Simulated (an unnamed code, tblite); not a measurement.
Species of one formula, C$_{4}$H$_{4}$O$_{10}$V (doublet), each relaxed with PBE-D4/def2-SVP in the unnamed code.

The xTB rows come from tblite. Correlated methods freeze 19 core orbitals; core or outer-core shells of V are correlated, in sets that lack core-valence functions. Single mean-field runs in def2-TZVP are fitted with def2-universal-jkfit.

Other spin states weren't relaxed.

A: cis-V(H2O)2(ox)2 (C₄H₄O₁₀V)

B: trans-V(H2O)2(ox)2 (C4H4O10V)

**Question.** Estimate which lies lowest at each level, and how far above it the others are (eV).

**Answer.** 
| level | A | B |
| --- | --- | --- |
| GFN1-xTB | 0.00 | 0.20 |
| GFN2-xTB | 0.00 | 0.40 |
| HF/def2-TZVP | 0.00 | 0.22 |
| PBE-D4/def2-SVP | 0.00 | 0.29 |
| PBE-D4/def2-TZVP | 0.00 | 0.24 |
| r2SCAN-D4/def2-TZVP | 0.00 | 0.22 |
| PBE0-D4/def2-SVP | 0.00 | 0.30 |
| PBE0-D4/def2-TZVP | 0.00 | 0.25 |
| ωB97X-V/def2-TZVP | 0.00 | 0.28 |
| RPA@PBE/def2-TZVP | 0.00 | 0.23 |
| MP2/def2-TZVP | 0.00 | 0.31 |
Point groups (tolerance 0.1 Å): A not assigned, B C2. A and B have the same bonds, so they are conformers or stereoisomers.
